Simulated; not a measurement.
Values are calculated unless marked as measured or tabulated.
Task: These are the eigenvalues of the occupied orbitals of an atom or ion with whole-number occupations (hartree). Level of theory: non-relativistic Kohn-Sham, LDA (Slater exchange, Perdew-Wang correlation), spin-polarised, spherical densities, point nucleus (a radial shooting solver on a logarithmic mesh with Libxc functionals).

orbital  eigenvalue
1s        -3443.393
2s        -592.9067
2p        -573.0465
3s        -147.6037
3p        -137.9375
3d        -119.8251
4s        -36.44059
4p        -32.04418
4d        -23.85298
4f        -12.56059
5s         -7.99408
5p         -6.34598
5d         -3.50327
6s         -1.46905
6p         -1.01091
7s         -0.31710

Which element is it, and in what charge state? The configuration may be excited. Open shells, if any, are filled with parallel spins first.

Result: Z = 89, actinium, charge +1: Ac+ in [Rn] 7s2. The list shows which subshells hold electrons but not how many an open one holds; the 1s level, -3443.4 hartree, gives Z - s = 83.0 by -(Z - s)^2/2, which with screening narrows Z to a few neighbours, and the depths of the outer levels then fix element, charge and occupations together.

Timing: the calculation behind this took 0.34 s (wall time) on one thread (processor not recorded).
